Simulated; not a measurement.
```yaml
crystal:
  periodic: [true, true, true]
  atoms:
    - {symbol: C, position_ang: [-3.717208, 0.316653, 0.882001]}
    - {symbol: C, position_ang: [-2.742947, -0.226473, -0.151675]}
    - {symbol: C, position_ang: [-1.291333, -0.107483, 0.291329]}
    - {symbol: C, position_ang: [-0.334689, -0.676463, -0.746645]}
    - {symbol: N, position_ang: [1.071813, -0.409515, -0.438948]}
    - {symbol: C, position_ang: [1.763210, 0.484470, -1.194622]}
    - {symbol: C, position_ang: [3.137018, 0.681985, -0.927668]}
    - {symbol: C, position_ang: [3.710653, 0.108216, 0.176551]}
    - {symbol: C, position_ang: [2.916841, -0.692233, 1.035083]}
    - {symbol: C, position_ang: [1.613263, -0.926767, 0.697700]}
    - {symbol: H, position_ang: [-3.634543, -0.228955, 1.835927]}
    - {symbol: H, position_ang: [-4.758258, 0.229938, 0.536586]}
    - {symbol: H, position_ang: [-3.518584, 1.379801, 1.089234]}
    - {symbol: H, position_ang: [-2.983017, -1.282620, -0.374184]}
    - {symbol: H, position_ang: [-2.870851, 0.322755, -1.101009]}
    - {symbol: H, position_ang: [-1.155383, -0.629528, 1.255012]}
    - {symbol: H, position_ang: [-1.029264, 0.951980, 0.452370]}
    - {symbol: H, position_ang: [-0.462792, -1.766096, -0.857487]}
    - {symbol: H, position_ang: [-0.536551, -0.218588, -1.724625]}
    - {symbol: H, position_ang: [1.327676, 0.740262, -2.156471]}
    - {symbol: H, position_ang: [3.699296, 1.330087, -1.600293]}
    - {symbol: H, position_ang: [4.767612, 0.269928, 0.397225]}
    - {symbol: H, position_ang: [3.327250, -1.139727, 1.940328]}
    - {symbol: H, position_ang: [0.952982, -1.555015, 1.296394]}
    - {symbol: I, position_ang: [0.747776, 3.043370, -0.612121]}
basis:
  gaussian: {orbitals: def2-SVP}
total_charge: 1
magnetization: {spin_polarized: true, initial_magnetization: 1}
hamiltonian: {xc: {name: B2GP-PLYP}}
scf: {omitted_lower_state_checks: [starts]}
```

```sh
$ dft run in.yaml --threads 4 --pin off --events-out ev --progress --plain --max-ram 6963MiB
```

Q: Predict how the program answers.

A: The input was rejected before any iteration. The species is marked periodic without a cell.
```
Error: YAML parse error: error: line 2 column 3: crystal: missing field `lattice` (a structure is typed as `lattice` and `atoms`, a molecule's as `atoms` in Å alone, or read from a run's directory, `checkpoint`)
 --> <input>:2:3
1 | crystal:
2 |   periodic: [true, true, true]
3 |   atoms:
4 |     - {symbol: C, position_ang: [-3.717208, 0.316653, 0.882001]}
```

The run behind this (25 atoms in its input) lasted 0.05 s of wall time on 4 threads of Arm Neoverse V2. The host was shared, and the program was a development build.
